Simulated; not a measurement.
Results of a calculation; reference values are marked as such.
Ca II, configuration [Ne] 3s2 3p4 4s1 5s2 (not the ground configuration).

Level of theory: scalar-relativistic Kohn-Sham, SOGGA, spin-polarised, spherical densities, point nucleus; open shells are filled with parallel spins first (a radial shooting solver on a logarithmic mesh with Libxc functionals).

Energy parts (hartree):
| part | energy |
|---|---|
| total | -676.17658 |
| kinetic | 680.85758 |
| electron-nucleus | -1587.51358 |
| Hartree | 264.40007 |
| exchange-correlation | -33.92064 |

Orbitals (lengths in bohr, moments of r in powers of bohr; r(90%) holds 90 % of the orbital's charge):
orbital  occ.  eigenvalue (hartree)      <r>  r(90%)     <r^2>
1s up       1             -146.3168  0.07691   0.137  0.007957
1s down     1             -146.2892  0.07690   0.137  0.007955
2s up       1             -16.51489   0.3642   0.567    0.1571
2s down     1             -16.48963   0.3640   0.566    0.1568
2p up       3             -13.61352   0.3273   0.540    0.1326
2p down     3             -13.57969   0.3272   0.539    0.1324
3s up       1              -2.85290    1.103    1.63     1.393
3s down     1              -2.72698    1.107    1.64     1.405
3p up       3              -2.11880    1.171    1.78     1.596
3p down     1              -1.99648    1.179    1.79     1.619
4s up       1              -0.66315    2.792    4.03     8.789
4s down     0              -0.59161    2.890    4.23     9.474
5s up       1              -0.22226    6.004    8.38     40.05
5s down     1              -0.21583    6.148    8.58     42.03

The highest occupied level is 5s down at -5.873 eV. The configuration is held as typed, so some empty levels lie below it. Summed over all electrons, <r^2> = 101.2 bohr^2, which gives a Langevin (diamagnetic) susceptibility term of -80.2 x 10^-6 cm^3/mol.

The run behind this took 0.19 s (wall time) on one thread (processor not recorded).
